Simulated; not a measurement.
Reactions of `[SiH3]C[O][SbH2]`.

Isolated molecules relaxed with PBE0-D4/def2-TZVP; ΔE leaves out vibrations. CBS: MP2 limit from def2 TZ/QZ plus the TZ coupled-cluster correction, frozen cores. This one scheme is used for every species, atoms too. DFT in def2-TZVPP. No spin–orbit coupling; open shells (•) take unrestricted orbitals. Spin–orbit coupling would lower the free atoms: a little for C, O, Si. Elements past krypton have def2 core potentials. For Ga, Sb outer-core shells are correlated without core-valence functions, so the limit isn't a true one: a few kJ/mol of doubt a bond, and 10 to 20 or more in all where bonds break to atoms. Scalar relativity is left out up to krypton. Each species was taken in one conformer, which may not be the lowest.

```json
{"reaction": "`[SiH3]C[O][SbH2]` → `C[O][SbH][SiH3]`", "CCSD(T)/CBS(def2) (kcal/mol)": "-12.1"}
{"reaction": "`[SiH3]C[O][SbH2]` → `C[SiH](O)[SbH2]`", "CCSD(T)/CBS(def2) (kcal/mol)": "?"}
{"reaction": "`[SiH3]C[O][SbH2]` → C• + 7 H• + O• + Sb• + Si•", "CCSD(T)/CBS(def2) (kcal/mol)": "803.1"}
{"reaction": "`[SiH3]C[O][SbH2]` + `C=N` → `C=NC[O][SbH2]` + SiH₄", "CCSD(T)/CBS(def2) (kcal/mol)": "0.3"}
{"reaction": "`[SiH3]C[O][SbH2]` + `[CH3][AlH][OH]` → `[CH3][AlH][O]C[SiH3]` + `[OH][SbH2]`", "CCSD(T)/CBS(def2) (kcal/mol)": "1.0"}
{"reaction": "`[SiH3]C[O][SbH2]` → `[CH2]` (triplet) + `[SiH3][O][SbH2]`", "CCSD(T)/CBS(def2) (kcal/mol)": "62.6"}
{"reaction": "`[SiH3]C[O][SbH2]` + `[SH][GaH2]` → `[SiH3]C[S][GaH2]` + `[OH][SbH2]`", "CCSD(T)/CBS(def2) (kcal/mol)": "?"}
{"reaction": "`[SiH3]C[O][SbH2]` + NH₃ → `NC[O][SbH2]` + SiH₄", "CCSD(T)/CBS(def2) (kcal/mol)": "3.7"}
```

Task: Fill in the missing values. (Estimate.)

Result: the program gave: `[SiH3]C[O][SbH2]` → `C[SiH](O)[SbH2]`: -58.8 kcal/mol; `[SiH3]C[O][SbH2]` + `[SH][GaH2]` → `[SiH3]C[S][GaH2]` + `[OH][SbH2]`: -13.3 kcal/mol.

Largest T1 diagnostic: 0.014, for `[OH][SbH2]`.

Wall-clock times of runs on species here (3 to 14 atoms): PBE0-D4/def2-TZVPP single point (15 runs), 0.45 to 6 s each on 2 to 4 threads; PBE0-D4/def2-TZVP relaxation (15 runs), 2 s to 2.2 min each on 2 to 4 threads, plus one NVIDIA H100 GPU for one of the runs; PBE0-D4/def2-TZVP vibrational analysis (11 runs), 1.9 s to 2.7 min each on 2 to 4 threads; CCSD(T)/def2-TZVPP single point (15 runs), 1 s to 17 min each on 2 to 4 threads, plus one NVIDIA H100 GPU for one of the runs. They ran on various AMD EPYC and Arm Neoverse processors (where recorded). Some hosts and some GPUs were shared, and the program was a development build.
